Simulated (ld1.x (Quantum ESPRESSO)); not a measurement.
**mendelevium PAW: all-electron and pseudo phase curves**

ld1.x (Quantum ESPRESSO) 7.5 input, shortened:

```
&input
   title='Md', zed=101., rel=1, dft='PBE', iswitch=3,
   config='[Rn] 5f13 6d0.5 7s1.5 7p0'
 /
 &inputp
   pseudotype=3, lpaw=.true., tm=.true., lloc=-1, rcloc=1.15,
   nlcc=.true., new_core_ps=.true.,
   which_augfun='PSQ', rmatch_augfun_nc=.true.
 /
8
6S  1  0   2.00   0.00  1.55  1.60  0.0
7S  2  0   1.50   0.00  1.55  1.60  0.0
6P  2  1   6.00   0.00  2.30  2.55  0.0
7P  3  1   0.00   0.00  2.30  2.55  0.0
6D  3  2   0.50   0.00  3.25  3.75  0.0
6D  3  2   0.00   3.00  3.25  3.75  0.0
5F  4  3  13.00   0.00  1.15  1.20  0.0
5F  4  3   0.00   0.70  1.15  1.20  0.0
 &test
   configts(1)='5f13 6s2 6p6 6d0.5 7s1.5 7p0'
 /
```

The phase is arctan(r·u′/u) with u = r·R(r), unwrapped; energies in Ry, scanned from -7 to 5 Ry. A pole is an energy at which the radial function vanishes at the test radius. The pseudo phase is shifted by a multiple of π to meet the all-electron one at the reference energy, and phase errors are pseudo minus all-electron; the curves can meet again beyond the range given. Levels narrower than the energy grid can be missing from the lists of poles.

Question: For each channel, where are the poles, and over which energies does the pseudopotential scatter like the atom?

Answer:

| channel | radius (bohr) | reference energy (Ry) | poles, all-electron | poles, pseudo | unbroken range about the reference energy with phases within 0.05 rad | phase error 1 Ry above the reference energy (rad) |
| --- | --- | --- | --- | --- | --- | --- |
| s | 4.07 | -0.31 | 0.26, 3.75 | 0.26, 3.74 | the whole range | -0.000 |
| p | 4.07 | -0.07 | -1.86, 1.24 | -1.86, 1.41 | below 1.7 | +0.023 |
| d | 4.07 | -0.04 | 0.28, 2.84 | 0.27, 1.83, 2.84 | below 0.8 | -0.121 |
| f | 4.07 | -0.41 | 2.00 | 2.00 | the whole range | +0.000 |

Note: ghost state, extra bound levels that the all-electron valence spectrum of the same l lacks: s at -314.7 eV (p not tested). A true bound ghost makes a file unfit for plane-wave use. Its overlap operator is not positive definite in a basis up to 400 Ry (lowest eigenvalue p -0.46), so the file is unfit for use: the generalised eigenproblem breaks down once the basis is large enough, and its test numbers describe a broken file.

Phases in the s channel:

```csv
E (Ry),all-electron,pseudo
-7.00,1.475,1.475
-6.48,1.471,1.471
-5.96,1.466,1.466
-5.44,1.461,1.461
-4.92,1.454,1.454
-4.40,1.448,1.448
-3.88,1.438,1.438
-3.36,1.426,1.426
-2.84,1.411,1.411
-2.32,1.389,1.389
-1.80,1.355,1.355
-1.28,1.288,1.288
-0.76,1.065,1.065
-0.24,-1.050,-1.050
0.28,-1.579,-1.579
0.80,-1.730,-1.730
1.32,-1.966,-1.966
1.84,-3.505,-3.510
2.36,-4.455,-4.456
2.88,-4.611,-4.612
3.40,-4.680,-4.681
3.92,-4.727,-4.727
4.44,-4.769,-4.770
4.96,-4.824,-4.826
```

Time and hardware: the calculation behind this took 6.2 s of wall time on one thread (processor not recorded).
